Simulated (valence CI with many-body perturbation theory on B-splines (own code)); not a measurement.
Bk64+: electric-dipole lines

Level of theory: relativistic CI+MBPT: five valence electrons over a frozen Dirac-Fock core [Ar] 3d10, radial functions for each j: 11 s, 11 p, 10 d, 8 f, 5 g, 2 h, with the one-electron correlation potential Σ1, the two-electron term Σ2, the three-electron term Σ3, Breit, model QED; selected CI, second order for the rest, scaled by the run's own slope (own B-spline code, finite nucleus).

No measured spectrum was set against this ion. As an estimate, large intervals hold to a few tenths of a per cent, small ones and those within an open d or f shell to about a per cent. Among the levels kept, up to 2100 cm⁻¹ of a level comes from second order outside the variational space, and about a tenth of that is noise between levels of different J, which matters for small intervals.

Lines 1 to 50 of 501 in falling wavelength, among levels below 10660 × 10³ cm⁻¹, chosen from the strongest by gf and those to the six lowest levels. Wavelengths and rates use the calculated energies. Electric multipoles are in the length gauge, E1 and E2 with the static RPA response of the core. Weak lines are less certain than strong ones. Lines between different terms over intervals too small for the method are left out, as are lines whose strength nearly cancels. Where a level lies close to another of its J and parity, the split of strength between their lines is uncertain. The highest levels of a list are the least certain.

Levels are named by their leading jj configuration (3d3/2^4 stands for four electrons in 3d with j = 3/2), which in mixed levels can hold well under half, so a name can repeat and another be missing. Letters in brackets count levels of one name in rising energy.

| λ vac (Å) | Upper | Lower | A (s⁻¹) | log gf | Branch % |
| --- | --- | --- | --- | --- | --- |
| 92.28 | (4s 4p1/2^2 4d3/2^2) J=5/2 | (4s^2 4p1/2 4d3/2^2) J=3/2 | 1.71e+10 | -0.88 | 8.3 |
| 87.53 | (4s 4p1/2^2 4p3/2 4d3/2) J=7/2 | (4s^2 4p1/2 4p3/2 4d3/2) J=5/2 [b] | 1.84e+10 | -0.77 | 15.3 |
| 84.16 | (4s 4p1/2 4p3/2^2 4d3/2) J=9/2 | (4s^2 4p3/2^2 4d3/2) J=7/2 | 2.56e+10 | -0.57 | 1.2 |
| 81.00 | (4s 4p1/2^2 4p3/2 4d5/2) J=9/2 | (4s^2 4p1/2 4p3/2 4d5/2) J=9/2 | 2.06e+10 | -0.69 | 34.9 |
| 80.40 | (4s 4p1/2^2 4p3/2 4f5/2) J=9/2 | (4s^2 4p1/2 4p3/2 4f7/2) J=7/2 [a] | 2.76e+10 | -0.57 | 1.7 |
| 80.03 | (4s 4p1/2^2 4p3/2 4f7/2) J=11/2 | (4s^2 4p1/2 4p3/2 4f7/2) J=11/2 | 2.31e+10 | -0.57 | 4.2 |
| 79.46 | (4s 4p1/2^2 4p3/2 4d5/2) J=7/2 [a] | (4s^2 4p1/2 4p3/2 4d5/2) J=5/2 [b] | 1.83e+10 | -0.86 | 1.4 |
| 78.77 | (4s 4p1/2^2 4p3/2^2) J=5/2 | (4s^2 4p1/2 4p3/2^2) J=5/2 | 2.33e+10 | -0.89 | 2.0 |
| 78.74 | (4s 4p1/2^2 4d5/2^2) J=9/2 | (4s^2 4p1/2 4d5/2^2) J=9/2 | 2.50e+10 | -0.63 | 1.1 |
| 78.72 | (4s 4p1/2 4p3/2^2 4d5/2) J=11/2 | (4s^2 4p3/2^2 4d5/2) J=9/2 | 2.21e+10 | -0.61 | 1.7 |
| 78.17 | (4s 4p1/2^2 4p3/2 4f7/2) J=9/2 [a] | (4s^2 4p1/2 4p3/2 4f7/2) J=9/2 [b] | 1.93e+10 | -0.75 | 2.7 |
| 78.14 | (4s 4p1/2^2 4d5/2^2) J=9/2 | (4s^2 4p1/2 4d5/2^2) J=7/2 | 4.06e+10 | -0.43 | 1.8 |
| 77.93 | (4s 4p1/2 4p3/2^2 4d5/2) J=11/2 | (4s 4p1/2^2 4d3/2 4d5/2) J=9/2 | 1.17e+10 | -0.89 | 0.9 |
| 77.65 | (4s 4p1/2^2 4p3/2 4f7/2) J=9/2 [a] | (4s^2 4p1/2 4p3/2 4f7/2) J=7/2 [c] | 2.42e+10 | -0.66 | 3.4 |
| 77.44 | (4s 4p1/2^2 4d3/2^2) J=3/2 | (4s^2 4p1/2 4d3/2^2) J=5/2 | 4.81e+10 | -0.76 | 25.8 |
| 77.27 | (4s 4p1/2^2 4p3/2 4f5/2) J=9/2 | (4s^2 4p1/2 4p3/2 4f5/2) J=9/2 | 2.66e+10 | -0.62 | 1.6 |
| 77.19 | (4s 4p1/2 4p3/2^2 4d5/2) J=9/2 [b] | (4s^2 4p3/2^2 4d5/2) J=7/2 | 3.42e+10 | -0.52 | 2.1 |
| 76.97 | (4s 4p1/2^2 4p3/2 4f7/2) J=11/2 | (4s^2 4p1/2 4p3/2 4f7/2) J=9/2 [a] | 4.20e+10 | -0.35 | 7.7 |
| 76.96 | (4s 4p1/2^2 4d3/2 4d5/2) J=7/2 [a] | (4s^2 4p1/2 4d3/2 4d5/2) J=5/2 | 1.67e+10 | -0.93 | 2.7 |
| 76.80 | (4s 4p1/2 4p3/2^2 4d3/2) J=7/2 [b] | (4s^2 4p3/2^2 4d3/2) J=5/2 | 1.53e+10 | -0.97 | 0.2 |
| 76.62 | (4s 4p1/2^2 4d5/2^2) J=5/2 | (4s^2 4p1/2 4d5/2^2) J=5/2 | 3.37e+10 | -0.75 | 1.6 |
| 76.55 | (4s 4p1/2^2 4p3/2 4d5/2) J=9/2 | (4s^2 4p1/2 4p3/2 4d5/2) J=7/2 [a] | 3.83e+10 | -0.47 | 64.8 |
| 76.38 | (4s 4p1/2^2 4p3/2 4f7/2) J=9/2 [a] | (4s^2 4p1/2 4p3/2 4f7/2) J=7/2 [b] | 1.29e+10 | -0.95 | 1.8 |
| 76.22 | (4s 4p1/2^2 4d5/2^2) J=5/2 | (4s^2 4p1/2 4d5/2^2) J=3/2 | 3.93e+10 | -0.69 | 1.9 |
| 76.15 | (4s 4p1/2^2 4p3/2 4d5/2) J=5/2 [a] | (4s^2 4p1/2 4p3/2 4d5/2) J=5/2 [a] | 2.94e+10 | -0.81 | 2.0 |
| 75.86 | (4s 4p1/2^2 4p3/2 4f5/2) J=7/2 | (4s^2 4p1/2 4p3/2 4f5/2) J=7/2 [b] | 2.19e+10 | -0.82 | 1.5 |
| 75.83 | (4s 4p1/2^2 4p3/2 4d3/2) J=7/2 | (4s^2 4p1/2 4p3/2 4d3/2) J=7/2 | 2.98e+10 | -0.69 | 24.7 |
| 75.76 | (4s 4p1/2^2 4d3/2 4d5/2) J=7/2 [a] | (4s^2 4p1/2 4d3/2 4d5/2) J=7/2 | 2.96e+10 | -0.69 | 4.8 |
| 75.75 | (4s 4p1/2^2 4p3/2 4d3/2) J=5/2 [a] | (4s^2 4p1/2 4p3/2 4d3/2) J=5/2 [a] | 2.89e+10 | -0.83 | 24.7 |
| 75.73 | (4s 4p1/2^2 4d3/2 4d5/2) J=5/2 [a] | (4s^2 4p1/2 4d3/2 4d5/2) J=5/2 | 2.59e+10 | -0.87 | 3.3 |
| 75.63 | (4s 4p1/2^2 4p3/2 4f7/2) J=3/2 | (4s^2 4p1/2 4p3/2 4f7/2) J=5/2 [b] | 4.96e+10 | -0.77 | 7.8 |
| 75.50 | (4s 4p1/2^2 4p3/2 4f7/2) J=7/2 [b] | (4s^2 4p1/2 4p3/2 4f7/2) J=7/2 [b] | 2.29e+10 | -0.81 | 0.8 |
| 75.44 | (4s 4p1/2^2 4p3/2 4f5/2) J=7/2 | (4s^2 4p1/2 4p3/2 4f5/2) J=5/2 [a] | 2.01e+10 | -0.86 | 1.4 |
| 75.17 | (4s 4p1/2^2 4p3/2 4f7/2) J=7/2 [b] | (4s^2 4p1/2 4p3/2 4f7/2) J=5/2 [a] | 2.14e+10 | -0.84 | 0.8 |
| 75.13 | (4s 4p1/2^2 4p3/2^2) J=5/2 | (4s^2 4p1/2 4p3/2^2) J=3/2 | 3.31e+10 | -0.77 | 2.8 |
| 75.12 | (4s 4p1/2 4p3/2^3) J=5/2 | (4s^2 4p3/2^3) J=3/2 | 3.30e+10 | -0.78 | 0.8 |
| 75.10 | (4s 4p1/2^2 4d3/2 4d5/2) J=9/2 | (4s^2 4p1/2 4d3/2 4d5/2) J=9/2 | 1.84e+10 | -0.81 | 9.9 |
| 74.85 | (4s 4p1/2^2 4p3/2 4d5/2) J=5/2 [a] | (4s^2 4p1/2 4p3/2 4d5/2) J=3/2 [a] | 3.78e+10 | -0.72 | 2.6 |
| 74.74 | (4s 4p1/2^2 4p3/2 4d5/2) J=7/2 [b] | (4s^2 4p1/2 4p3/2 4d5/2) J=5/2 [b] | 1.73e+10 | -0.94 | 0.4 |
| 74.57 | (4s 4p1/2^2 4d3/2 4d5/2) J=5/2 [a] | (4s^2 4p1/2 4d3/2 4d5/2) J=7/2 | 2.26e+10 | -0.95 | 2.8 |
| 74.38 | (4s^2 4p3/2^2 4d5/2) J=9/2 | (4s^2 4p1/2 4d3/2 4d5/2) J=9/2 | 1.37e+10 | -0.95 | 9.2 |
| 73.99 | (4s 4p1/2^2 4p3/2 4f7/2) J=5/2 [a] | (4s^2 4p1/2 4p3/2 4f7/2) J=7/2 [b] | 2.37e+10 | -0.93 | 2.3 |
| 73.73 | (4s 4p1/2^2 4d3/2^2) J=5/2 | (4s^2 4p1/2 4d3/2^2) J=5/2 | 4.25e+10 | -0.68 | 20.6 |
| 73.42 | (4s 4p1/2 4p3/2^2 4d3/2) J=5/2 [c] | (4s^2 4p3/2^2 4d3/2) J=5/2 | 2.45e+10 | -0.93 | 0.3 |
| 73.18 | (4s 4p1/2^2 4p3/2 4f7/2) J=7/2 [a] | (4s^2 4p1/2 4p3/2 4f7/2) J=7/2 [a] | 1.81e+10 | -0.93 | 0.9 |
| 73.14 | (4s 4p1/2 4p3/2^2 4d3/2) J=7/2 [c] | (4s^2 4p3/2^2 4d3/2) J=7/2 | 4.28e+10 | -0.56 | 0.4 |
| 73.01 | (4s 4p1/2^2 4p3/2^2) J=1/2 | (4s^2 4p1/2 4p3/2^2) J=1/2 | 7.48e+10 | -0.92 | 2.6 |
| 72.55 | (4s 4p1/2^2 4p3/2 4d5/2) J=3/2 [b] | (4s^2 4p1/2 4p3/2 4d5/2) J=3/2 [b] | 4.43e+10 | -0.85 | 1.0 |
| 72.47 | (4s 4p1/2^2 4d5/2^2) J=3/2 | (4s^2 4p1/2 4d5/2^2) J=5/2 | 6.94e+10 | -0.66 | 3.4 |
| 72.26 | (4s 4p1/2^2 4p3/2 4d5/2) J=3/2 [a] | (4s^2 4p1/2 4p3/2 4d5/2) J=5/2 [a] | 5.35e+10 | -0.78 | 4.0 |

The calculation behind this took 4.8 min on one thread of Arm Neoverse V1. The host was shared, so the time is rough.
